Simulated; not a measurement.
Trial structure: HOSi (intended: SMILES O=[SiH]), positions of O1 and Si2 exchanged.

```xyz
3

O     -0.0082     0.4396     0.0007
Si     1.3332    -0.2508     0.0243
H     -1.3251    -0.1888    -0.0250
```
Charge 0, spin multiplicity 2.

Q: Where does a relaxation with frozen-core CCSD(T)/def2-TZVP, unrestricted as run take it?

A: After 31 energy evaluations the energy has fallen by 0.59 eV and it ends as separated OSi + H (closest contact O1···H3 3.7 Å). The end point (Cs): very flat minimum (lowest mode 10 cm⁻¹; its symmetry is not resolved).

Final geometry:
```xyz
3

O      0.7336     0.6382     0.0149
Si     2.0311    -0.1564     0.0375
H     -2.7648    -0.4818    -0.0523
```

Another start of this set ends 0.97 eV lower at this level (the intended structure, SMILES O=[SiH]; Cs). At the end point <S²> of the reference = 0.75. Which piece holds the spin is not read from the run. Distances between the pieces and their soft modes are only loosely converged. Bonds are judged by distance (1.2 times the sum of covalent radii, 1.32 for bridging hydrogen, 1.5 where pieces are held stiffly; atoms across a flat four-ring of two O, N, S or halogen bridges, and doubly bridged s-block atoms, are not joined).
